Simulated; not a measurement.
Results of a calculation; reference values are marked as such.
Numerical settings for the radium ion Ra74+, [Ne] 3s2 3p2. Level of theory: scalar-relativistic Kohn-Sham, PBE, spin-polarised, spherical densities, finite nucleus; open shells are filled with parallel spins first (spin-orbit coupling, left out, can overturn this in heavy ions); Fermi nuclear charge, rms radius 5.7211 fm (a radial shooting solver on a logarithmic mesh with Libxc functionals). The defaults (mesh step 0.008 in ln r, mesh end at 40 bohr or more with all orbitals vanishing there, Anderson mixing 0.5 over 9 steps, residual threshold near 1e-9 with the energy settled to 1e-9 hartree or 1e-11 of itself, here a cap of 82 iterations) give E = -17835.811 hartree and 3p at -9534.2 eV in 13 iterations. Run on one thread of a shared host, so times are rough (Intel(R) Xeon(R) Platinum 8559C): 0.1 s of CPU time, 0.1 s wall, 13 iterations on 2189 mesh points. Changes against that run (0 stands for a change within the tolerance of the run):

setting	iterations	converged	E (mhartree)	e(3p) (meV)	CPU (s)
mesh step in ln r 0.05	13	yes	+0.17	+0.351	0.02
mesh step in ln r 0.003	14	yes	0	0	0.26
mesh step in ln r 0.012	13	yes	0	0	0.07
mesh end (bohr) 1	13	yes	0	0	0.09
mesh end (bohr) 400	13	yes	0	0	0.1
residual threshold 1e-13	71	yes	0	0	0.26
residual threshold 1e-05	8	yes	0	-0.0465	0.07
mixing 2.5	16	yes	0	0	0.12
linear mixing, mixing 0.05	82	no	-129	-2.12e+04	0.65
linear mixing, mixing 1	82	no	0	0	0.22
mixing history 2	22	yes	0	0	0.15
iteration cap 5	5	no	+0.263	+37.9	0.05

No run marked as converged misses the energy by more than 1 mhartree. A mesh that ends early acts as a hard wall.
